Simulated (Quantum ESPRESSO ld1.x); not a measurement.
The numbers below are computed, except where a source is named.
Po72+, 12 electrons, occupied as [Ne] 3s2. Level of theory: Dirac Kohn-Sham, BLYP, spin-unpolarised, spherical densities, point nucleus (ld1.x of Quantum ESPRESSO 7.5).

Normalised radial functions P(r) = r R(r) (large component), r in bohr:

r          1s1/2    2s1/2    3s1/2
0.001257  2.7010   1.0668   0.5590
0.00156   3.1230   1.2273   0.6425
0.001937  3.5890   1.4012   0.7326
0.002404  4.0934   1.5840   0.8268
0.002959  4.6050   1.7615   0.9175
0.003673  5.1451   1.9359   1.0052
0.004558  5.6667   2.0828   1.0767
0.005612  6.1154   2.1759   1.1176
0.006965  6.4780   2.1914   1.1141
0.008645  6.6783   2.0862   1.0427
0.01064   6.6624   1.8312   0.8882
0.01321   6.3808   1.3686   0.6188
0.01639   5.8057   0.6795   0.2280
0.02035   4.9573  -0.2294  -0.2729
0.02505   3.9533  -1.2587  -0.8150
0.03109   2.8418  -2.3678  -1.3463
0.03859   1.8122  -3.3335  -1.6996
0.04751   1.0217  -3.9263  -1.7076
0.05896   0.4710  -4.0239  -1.2313
0.07318   0.1732  -3.5536  -0.2442
0.0901    0.0508  -2.7004   1.0069
0.1118    0.0101  -1.6854   2.2166
0.1388    0.0013  -0.8392   2.8648
0.1722    0.0001  -0.3176   2.6997
0.2121    0.0000  -0.0908   1.9416
0.2632    0.0000  -0.0165   1.0182
0.3267    0.0000  -0.0018   0.3746
0.4022    0.0000  -0.0001   0.0967
0.4992    0.0000  0.0000   0.0146

1s1/2: eigenvalue -99907 eV, 0 radial nodes, <r> = 0.0155 bohr, 90 % of the charge inside 0.0285 bohr. 2s1/2: eigenvalue -23207 eV, 1 radial node at r = 0.0193 bohr, <r> = 0.0638 bohr, 90 % of the charge inside 0.100 bohr. 3s1/2: eigenvalue -9518.8 eV, 2 radial nodes at r = 0.0182, 0.0764 bohr, <r> = 0.155 bohr, 90 % of the charge inside 0.226 bohr.

Time and hardware: the calculation behind this needed 0.93 s (wall time) on one thread (processor not recorded).
